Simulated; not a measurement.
Results of a calculation; reference values are marked as such.
All-electron atom: Rf in [Rn] 5f14 6d2 7s2. Level of theory: Dirac Kohn-Sham, SOGGA, spin-unpolarised, spherical densities, finite nucleus; open shells fill j = l - 1/2 first; Fermi nuclear charge, rms radius 5.95 fm (estimated from 0.836 A^(1/3) + 0.57 fm) (a radial shooting solver on a logarithmic mesh with Libxc functionals).

Normalised radial functions P(r) = r R(r) (large component), r in bohr:

r,6s1/2,7s1/2
0.0007831,0.0923,0.0277
0.000919,0.1006,0.0302
0.001078,0.1093,0.0328
0.001266,0.1182,0.0355
0.001485,0.1271,0.0382
0.001729,0.1354,0.0407
0.002029,0.1436,0.0431
0.002381,0.1509,0.0453
0.002794,0.1568,0.0471
0.003279,0.1606,0.0482
0.003848,0.1614,0.0485
0.004516,0.1586,0.0476
0.005299,0.1509,0.0453
0.006219,0.1373,0.0412
0.007298,0.1168,0.0351
0.008564,0.0886,0.0266
0.01005,0.0522,0.0156
0.01179,0.0078,0.0023
0.01384,-0.0432,-0.0130
0.01624,-0.0979,-0.0294
0.01906,-0.1518,-0.0456
0.02219,-0.1959,-0.0588
0.02604,-0.2268,-0.0681
0.03056,-0.2326,-0.0698
0.03586,-0.2044,-0.0613
0.04208,-0.1373,-0.0411
0.04938,-0.0334,-0.0099
0.05795,0.0941,0.0284
0.068,0.2198,0.0661
0.0798,0.3078,0.0924
0.09365,0.3204,0.0960
0.1099,0.2326,0.0693
0.129,0.0492,0.0140
0.1513,-0.1829,-0.0558
0.1776,-0.3797,-0.1144
0.2084,-0.4469,-0.1334
0.2446,-0.3244,-0.0948
0.2847,-0.0473,-0.0100
0.3341,0.3122,0.0980
0.3921,0.5823,0.1755
0.4601,0.6174,0.1778
0.54,0.3658,0.0913
0.6337,-0.0969,-0.0555
0.7436,-0.6033,-0.2024
0.8727,-0.9821,-0.2864
1.024,-1.1358,-0.2698
1.202,-1.0663,-0.1514
1.41,-0.8488,0.0380
1.655,-0.5819,0.2506
1.942,-0.3445,0.4391
2.279,-0.1752,0.5693
2.675,-0.0757,0.6257
3.139,-0.0274,0.6093
3.654,-0.0086,0.5380
4.288,-0.0020,0.4255
5.032,-0.0004,0.3018
5.905,0.0000,0.1923
6.929,0.0000,0.1094
8.132,0.0000,0.0544
9.543,0.0000,0.0231
11.2,0.0000,0.0083

6s1/2: eigenvalue -75.922 eV, 5 radial nodes at r = 0.0121, 0.0516, 0.134, 0.291, 0.615 bohr, <r> = 1.15 bohr, 90 % of the charge inside 1.63 bohr. 7s1/2: eigenvalue -5.560 eV, 6 radial nodes at r = 0.0121, 0.0516, 0.133, 0.289, 0.599, 1.37 bohr, <r> = 3.31 bohr, 90 % of the charge inside 4.89 bohr.

Time and hardware: the run behind this took 0.18 s of wall time on one thread (processor not recorded).
